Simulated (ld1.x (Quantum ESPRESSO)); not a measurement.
Configuration tests for actinium (TM)

Ac (Z = 89), norm-conserving Troullier–Martins (Kleinman–Bylander form), made with ld1.x (Quantum ESPRESSO) 7.5 (PBE, scalar-relativistic). Core [Rn], reference 6d1 7s2 7p0. Waves: 7p (bound, empty): rc 4.00 bohr; 6d (bound): rc 2.65 bohr; 5f channel at -0.05 Ry: rc 3.15 bohr; 7s (bound): rc 3.90 bohr. Local part: the s channel. Core correction: none.

Energies are relative to the spin-unpolarised reference configuration 6d1 7s2 7p0; without spin polarisation the order of configurations can differ from experiment. The frozen-core shift is the all-electron ΔE with the core orbitals held at their reference shape minus the fully relaxed ΔE.

```json
{"valence configuration": "6d1 7s1 7p0", "charge": "+1", "ΔE all-electron (eV)": "6.259", "error AE − PS (meV)": "-6.8", "frozen-core shift (meV)": "+11"}
{"valence configuration": "6d1 7s0 7p0", "charge": "+2", "ΔE all-electron (eV)": "17.509", "error AE − PS (meV)": "+91", "frozen-core shift (meV)": "+82"}
{"valence configuration": "6d1 7s1.5 7p0", "charge": "+0.5", "ΔE all-electron (eV)": "2.538", "error AE − PS (meV)": "-2.5", "frozen-core shift (meV)": "+2.2"}
{"valence configuration": "6d1.5 7s1.5 7p0", "charge": "0", "ΔE all-electron (eV)": "0.859", "error AE − PS (meV)": "+4.2", "frozen-core shift (meV)": "+4.6"}
{"valence configuration": "6d2 7s0 7p0", "charge": "+1", "ΔE all-electron (eV)": "7.561", "error AE − PS (meV)": "+62", "frozen-core shift (meV)": "+13"}
{"valence configuration": "6d1 7s1 7p1", "charge": "0", "ΔE all-electron (eV)": "2.840", "error AE − PS (meV)": "+1.1", "frozen-core shift (meV)": "+6.9"}
```

Problem. What are ΔE and the potential's error for 6d0 7s2 7p0?

Solution. ΔE = 5.123 eV all-electron; the error (AE − PS) is +92 meV.

Levels in the configuration 6d0 7s2 7p0:

| level | all-electron (eV) | pseudo (eV) |
| --- | --- | --- |
| 7s | -9.270 | -9.227 |

Time and hardware: the run behind this took 2.5 s of wall time on one thread (processor not recorded).
